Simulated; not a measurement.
The numbers below are computed, except where a source is named.
Spin polarisation of the 5f8 shell in Bk3+. Start: [Rn] 5f(up 4, down 4); electrons of 5f are moved from spin down to spin up, other shells keep equal spins. Code: a radial shooting solver on a logarithmic mesh with Libxc functionals. Model: scalar-relativistic Kohn-Sham, PBE, spin-polarised, spherical densities, point nucleus.

| moment (Bohr magnetons) | E - E(0) (eV) | e(5f up) (eV) | e(5f down) (eV) | 6p down minus up (eV) | 6s down minus up (eV) |
|---|---|---|---|---|---|
| 0 | 0.000 | -31.801 | -31.801 | 0.000 | 0.000 |
| 1 | -0.149 | -32.089 | -31.494 | 0.397 | 0.549 |
| 2 | -0.595 | -32.357 | -31.167 | 0.795 | 1.100 |
| 3 | -1.338 | -32.606 | -30.820 | 1.194 | 1.653 |
| 4 | -2.381 | -32.835 | -30.452 | 1.596 | 2.209 |
| 5 | -3.723 | -33.045 | -30.062 | 2.002 | 2.769 |
| 6 | -5.365 | -33.236 | -29.649 | 2.412 | 3.334 |

At moment 6 the spin-polarisation energy is -5.365 eV and the 5f exchange splitting 3.587 eV, that is 0.598 eV per Bohr magneton; E = -I m^2/4 would give I = 0.596 eV.

Run times: 7 timed runs behind this needed 0.38 to 0.52 s of wall time each (median 0.39 s), on one thread (processor not recorded).
